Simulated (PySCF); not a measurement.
PySCF input:

```python
from pyscf import gto, scf, dft

mol = gto.M(
    atom='''
    B    -0.00276871   -0.00064845    0.90671966
    H     1.16031926    0.00200276    1.41042327
    H    -0.58921149    1.00608022    1.40579906
    H    -0.58399556   -1.01110136    1.40437239
    B     0.00276871    0.00064845   -0.90671966
    H     0.58399556    1.01110136   -1.40437239
    H    -1.16031926   -0.00200276   -1.41042327
    H     0.58921149   -1.00608022   -1.40579906
    ''',
    basis='def2-tzvpd',
    charge=-2,
    spin=0,
    verbose=4,
)

mf = dft.RKS(mol, xc='m062x').density_fit(auxbasis='def2-universal-jkfit')
mf.grids.level = 4
mf.conv_tol = 1e-9
mf.max_cycle = 100
mf.max_memory = 1500
mf.kernel()
if not mf.converged:
    mf = mf.newton()
    mf.kernel(mf.make_rdm1())
mf.analyze()
```

Question: What final total energy does it print?

Answer: -53.10512 Eh (M06-2X/def2-TZVPD).

The HOMO of this isolated B2H6 dianion lies at +0.126 Eh, so its outermost electrons are unbound and are held only by the finite basis; the energy is specific to that basis. It need not be the lowest isomer of its formula.
